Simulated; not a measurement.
Polarisability of the radon ion Rn8+, [Xe] 4f14 5d10, at imaginary frequency. Calculated with a radial shooting solver on a logarithmic mesh with Libxc functionals: non-relativistic Kohn-Sham, exchange-only LDA, spin-polarised, spherical densities, point nucleus; relativity is left out, which matters for an element this heavy. Response by self-consistent Sternheimer equations with the Hartree and adiabatic exchange-only LDA kernel.

w (hartree),alpha1(iw) (bohr^3),alpha2(iw) (bohr^5)
0.00266,1.444,2.034
0.0143,1.444,2.034
0.0360,1.444,2.034
0.0697,1.443,2.033
0.118,1.442,2.031
0.186,1.439,2.025
0.280,1.432,2.014
0.413,1.419,1.992
0.605,1.392,1.947
0.892,1.335,1.861
1.35,1.222,1.702
2.12,1.006,1.434
3.59,0.6664,1.025
6.94,0.3037,0.5107
17.5,0.08267,0.1211

Static values: alpha1 = 1.444 bohr^3 (0.2140 angstrom^3; uncoupled 2.194), alpha2 = 2.034 bohr^5, alpha3 = 4.531 bohr^7. C6 = 5.302, C8 = 38.52, triple-dipole C9 = 5.533 atomic units. One-pole (London) frequency 4 C6 / (3 alpha1^2) = 3.390 hartree, against 5.396 for minus the highest occupied eigenvalue. The dipole shielding factor is 0.907, as the force sum rule N/Z = 0.907 demands.

Time and hardware: the run behind this took 1.2 s of wall time on one thread (processor not recorded).
